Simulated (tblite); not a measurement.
Parent: `[CH3:1]/[CH:2]=[CH:3]/[C:4]([CH3:5])([CH3:6])[SiH3:7]` with C2–C3–C4–C5 136°, C6H14Si.

Structures optimised with GFN2-xTB, isolated species. One conformer each, not checked by frequencies here.

```tsv
coordinate of the parent	value
C1–C2	1.494 Å
C2=C3	1.324 Å
C3–C4	1.498 Å
C4–C5	1.533 Å
C4–C6	1.527 Å
C4–Si7	1.924 Å
C1–C2–C3	124.1°
C2–C3–C4	127.7°
C3–C4–C5	108.6°
C3–C4–C6	112.6°
C3–C4–Si7	107.0°
C5–C4–C6	108.8°
C5–C4–Si7	109.8°
C6–C4–Si7	110.0°
```

Q: How does the shared frame change in `[CH3:1]/[CH:2]=[C:3](\[C:4]#[N:5])[C:6]([CH3:7])([CH3:8])[SiH3:9]` with C2–C3–C6–C7 11°, C7H13NSi? Atoms pair as C1 = C1, C2 = C2, C3 = C3, C4 = C6, C5 = C8, C6 = C7, Si7 = Si9 (parent first).

A: 
```
   parent   relative  value in the relative  change
    C1–C2      C1–C2                1.490 Å  -0.004
    C2=C3      C2=C3                1.339 Å  +0.015
    C3–C4      C3–C6                1.509 Å  +0.011
    C4–C5      C6–C8                1.533 Å   0.000
    C4–C6      C6–C7                1.527 Å   0.000
   C4–Si7     C6–Si9                1.929 Å  +0.005
 C1–C2–C3   C1–C2–C3                 124.9°    +0.8
 C2–C3–C4   C2–C3–C6                 126.6°    -1.1
 C3–C4–C5   C3–C6–C8                 108.9°    +0.3
 C3–C4–C6   C3–C6–C7                 112.0°    -0.6
C3–C4–Si7  C3–C6–Si9                 107.4°    +0.4
 C5–C4–C6   C8–C6–C7                 108.6°    -0.2
C5–C4–Si7  C8–C6–Si9                 110.1°    +0.3
C6–C4–Si7  C7–C6–Si9                 109.8°    -0.2
```

Of the parent's bonds, C2–C3 changes most (+0.015 Å). Bonds of the relative outside the shared frame: C3–C4 1.415, C4≡N5 1.148 Å. Point group C1 → C1.

Q: How does the shared frame change in `[CH3:1]/[CH:2]=[C:3](\[CH2:4][OH:5])[C:6]([CH3:7])([CH3:8])[SiH3:9]` with C2–C3–C4–O5 107°, C3–C4–O5–H -62°, C2–C3–C6–C7 -11°, C7H16OSi? Atoms pair as C1 = C1, C2 = C2, C3 = C3, C4 = C6, C5 = C8, C6 = C7, Si7 = Si9 (parent first).

A: 
| parent | relative | value in the relative | change |
| --- | --- | --- | --- |
| C1–C2 | C1–C2 | 1.497 Å | +0.003 |
| C2=C3 | C2=C3 | 1.330 Å | +0.006 |
| C3–C4 | C3–C6 | 1.509 Å | +0.011 |
| C4–C5 | C6–C8 | 1.535 Å | +0.002 |
| C4–C6 | C6–C7 | 1.530 Å | +0.003 |
| C4–Si7 | C6–Si9 | 1.933 Å | +0.009 |
| C1–C2–C3 | C1–C2–C3 | 128.7° | +4.6 |
| C2–C3–C4 | C2–C3–C6 | 124.3° | -3.4 |
| C3–C4–C5 | C3–C6–C8 | 108.7° | +0.1 |
| C3–C4–C6 | C3–C6–C7 | 112.3° | -0.3 |
| C3–C4–Si7 | C3–C6–Si9 | 111.3° | +4.3 |
| C5–C4–C6 | C8–C6–C7 | 107.5° | -1.3 |
| C5–C4–Si7 | C8–C6–Si9 | 108.8° | -1.0 |
| C6–C4–Si7 | C7–C6–Si9 | 108.1° | -1.9 |

Of the parent's bonds, C3–C4 changes most (+0.011 Å). Bonds of the relative outside the shared frame: C3–C4 1.507, C4–O5 1.418 Å. Point group C1 → C1.

All values are computed, not measured.

Time and hardware: 3 timed runs behind this (GFN2-xTB geometry optimisation; inputs of 21 to 25 atoms) took 0.47 to 4.2 s of wall time each, on one thread of Intel Xeon 6975P-C or Intel Xeon at 2.5 GHz. The hosts were shared with other jobs.
